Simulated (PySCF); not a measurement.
Theory: core-valence-separated Tamm–Dancoff BHandHLYP/aug-pcX-1 (pcseg-1 on H, def2-SVPD on Si, def2-SVPD on Cl) in PySCF, non-relativistic, gas phase, PBE0-D3(BJ)/def2-SVP geometry. BHandHLYP without relativity tends to put these K edges a few eV too low, so spacings mean more than positions.

Main lines of an unknown, eV (oscillator strength): C K: 282.6 (0.054), 282.8 (0.066), 284.4 (0.062), 285.3 (0.007), 285.6 (0.009). Listed: the first five lines at most of each edge with a tenth or more of its strongest line's intensity; roots within 0.03 eV on the same or equivalent atoms are summed. Only the lowest roots were sought, and the top ones are left out.

**Question.** Which candidate gives them?
A. `C=CC[SiH2][SiH2]CCl`
B. `C[Si]1(CCl)C[SiH2]C1`
C. `C[Si@H]1C[Si@@H](CCl)C1`

**Answer.** A. 

- `C=CC[SiH2][SiH2]CCl`: C K: 282.6 (0.054), 282.8 (0.066), 284.4 (0.062), 285.3 (0.007), 285.6 (0.009). First C line listed at 282.6 eV, hole on the terminal =CH2 carbon (1s→π*).
- `C[Si@H]1C[Si@@H](CCl)C1`: C K: 284.4 (0.062), 285.0 (0.011), 285.3 (0.011), 285.4 (0.014), 285.6 (0.031). First C line listed at 284.4 eV, hole on the sp3 C–Cl carbon.
- `C[Si]1(CCl)C[SiH2]C1`: C K: 284.3 (0.062), 284.9 (0.015), 285.3 (0.036), 285.8 (0.031), 285.9 (0.032). First C line listed at 284.3 eV, hole on the sp3 C–Cl carbon.

One conformer each; other structures than these candidates weren't tested.

Conformer computed: `[CH2:1]=[CH:2][CH2:3][SiH2:4][SiH2:5][CH2:6][Cl:7]`: C1–C2–C3–Si4 115°, C2–C3–Si4–Si5 -55°, C3–Si4–Si5–C6 58°, Si4–Si5–C6–Cl7 48°.

Run times: 3 timed runs behind this (inputs of 18 atoms) took 24 to 54 s of wall time each, on one thread of Intel Xeon Platinum 8559C (where recorded). Some hosts were shared, so the times are rough.
